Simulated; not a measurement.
Results of a calculation; reference values are marked as such.
Correlation energies from several functionals, in hartree. Species: Tl+ [Hg]; Hg [Hg]; Sc11+ [Ne]. Code: a radial shooting solver on a logarithmic mesh with Libxc functionals. Model: non-relativistic Kohn-Sham, r2SCAN, spin-polarised, spherical densities, point nucleus; meta-GGA in the generalised Kohn-Sham scheme. Every spin shell is full or empty, so the densities are truly spherical. Functionals are evaluated on that one density, not self-consistently.

| functional | Tl+ | Hg | Sc11+ |
|---|---|---|---|
| PW92 | -8.3950 | -8.3229 | -1.0206 |
| VWN5 | -8.4290 | -8.3567 | -1.0255 |
| PZ | -8.4021 | -8.3297 | -1.0201 |
| Wigner | -4.3376 | -4.3263 | -0.54708 |
| Chachiyo | -8.3037 | -8.2312 | -1.0080 |
| PBE | -4.9461 | -4.9051 | -0.41806 |
| PBEsol | -5.5336 | -5.4895 | -0.49616 |
| P86 | -5.5563 | -5.5126 | -0.52259 |
| AM05 | -7.9128 | -7.8417 | -0.92378 |
| OP (B88) | -4.2871 | -4.2559 | -0.47339 |
| revTPSS | -4.9862 | -4.9465 | -0.42895 |
| SCAN | -4.9770 | -4.9423 | -0.40513 |
| B95 | -6.1368 | -6.0738 | -0.55272 |
| Tao-Mo | -4.8368 | -4.7954 | -0.38223 |

Run times: 3 timed runs behind this took 0.14 to 0.43 s of wall time each, on one thread of Intel Xeon Platinum 8259CL. The hosts were shared, so the times are rough.
